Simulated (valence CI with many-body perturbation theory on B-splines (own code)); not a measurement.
## Lv111+: what the settings do

Calculated by configuration interaction combined with many-body perturbation theory (CI+MBPT): three valence electrons over a frozen Dirac-Fock core [He], radial functions for each j: 6 s, 6 p, 5 d, 3 f, 1 g, with the one-electron correlation potential Σ1, the two-electron term Σ2, the three-electron term Σ3, Breit, model QED; selected CI, second order for the rest, scaled by the run's own slope (own B-spline code, finite nucleus).

No measured spectrum was set against this ion. As an estimate, large intervals hold to a few tenths of a per cent, small ones and those within an open d or f shell to about a per cent. The start configuration was taken from a lighter ion of the sequence.

The reference run has the lowest level (2s^2 2p1/2) J=1/2 and an ionisation energy of 59182.6 eV. Its largest variational space holds 3096 state functions.

Levels are named by their leading jj configuration (3d3/2^4 stands for four electrons in 3d with j = 3/2), which in mixed levels can hold well under half, so a name can repeat and another be missing. Letters in brackets count levels of one name in rising energy.

Changed runs:
A. scale of Σ1 1 → 0
B. three-electron term on → off
C. cutoff of virtual states (hartree) 26912 → 722000; scale of Σ1 1 → 0; scale of Σ2 1 → 0; three-electron term on → off
D. cutoff of virtual states (hartree) 26912 → 722 (bad on purpose)

Excitation energies of the reference run in eV, and shifts in cm⁻¹:

```tsv
Level	Reference	A	B	C	D
(2s 2p1/2^2) J=1/2	450	+10022	+641	+19399	+9711
(2s^2 2p3/2) J=3/2	14031	-10254	+1561	-7341	-25836
(2s 2p1/2 2p3/2) J=3/2 [a]	14268	-512	+1372	+5432	-20382
(2s 2p1/2 2p3/2) J=5/2	14297	-486	+1611	+6700	-23749
(2s 2p1/2 2p3/2) J=3/2 [b]	14464	-501	+2321	+8715	-20383
(2s 2p1/2 2p3/2) J=1/2	14472	-496	+2266	+9519	-20942
(2p1/2^2 2p3/2) J=3/2	14914	+9151	+2455	+26451	-9084
(2s 2p3/2^2) J=5/2	28348	-11189	+2085	-4200	-42294
(2s 2p3/2^2) J=1/2	28568	-11201	+2433	-3305	-37877
(2s 2p3/2^2) J=3/2	28572	-11195	+2411	-1519	-39559
(2p1/2 2p3/2^2) J=3/2	28830	-1012	+2406	+11367	-35418
(2p1/2 2p3/2^2) J=5/2	28837	-1005	+2405	+11005	-35749
Ionisation energy (eV)	59182.6	-1.5	+0.3	-1.0	-4.9
```

Cost: 5 timed runs behind this took 2.8 to 3.7 s of wall time each (median 3.2 s), on one thread of Arm Neoverse V2. The hosts were shared with other jobs, which can slow a run.
